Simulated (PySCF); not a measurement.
# Computed properties of Al(All)(Me)(OH) (C4H9AlO), SMILES C=C[CH2][Al]([CH3])[OH]

C4H9AlO, SMILES C=C[CH2][Al]([CH3])[OH]. Geometry optimised at PBE0-D3(BJ)/def2-SVP. The values are those of a single conformer. All values are computed for the isolated molecule unless a solvent is named; none is compared with measurement here.

**Structure.** All 39 harmonic modes at PBE0-D3(BJ)/def2-SVP (PySCF) are real, so it is a minimum.

**Vibrations.** The strongest infrared lines (harmonic, unscaled, degenerate partners summed) lie at 556 cm⁻¹ (161 km/mol, H 84 %, O 11 %), 869 cm⁻¹ (123 km/mol, Al 43 %, O 40 %, H 13 %), 327 cm⁻¹ (122 km/mol, H 90 %, O 8 %). The softest mode is at 66 cm⁻¹ and the zero-point energy is 74.9 kcal/mol.

**Electronic structure.** HF/def2-TZVP (PySCF) places the frontier levels at -8.95 and 2.68 eV, a gap of 11.63 eV, and gives a dipole moment of 1.00 D and a mean polarisability of 71.5 bohr³. PBE/def2-TZVP (PySCF) at the same geometry gives -5.57 and -1.25 eV, so its gap is 7.31 eV narrower. An orbital gap is neither the optical nor the fundamental gap.

**Excitations.** TDA-M06-2X/def2-SVPD (PySCF) has S1 at 5.57 eV (223 nm, f = 0.103, bright); the most intense of the 10 singlets computed lies at 6.10 eV (f = 0.13). T1 (TDA) is at 4.06 eV, 1.51 eV under S1. TDA-PBE/def2-SVPD (PySCF) puts S1 at 4.84 eV. No vertical singlet excitation falls in the visible range (under 3.1 eV).

**NMR.** GIAO shifts at HF/pcSseg-1 (PySCF) (non-relativistic, atoms alike by connectivity averaged): ¹³C from -12.7 to 154.3 ppm against TMS; ¹H from -0.2 to 7.0 ppm against TMS.
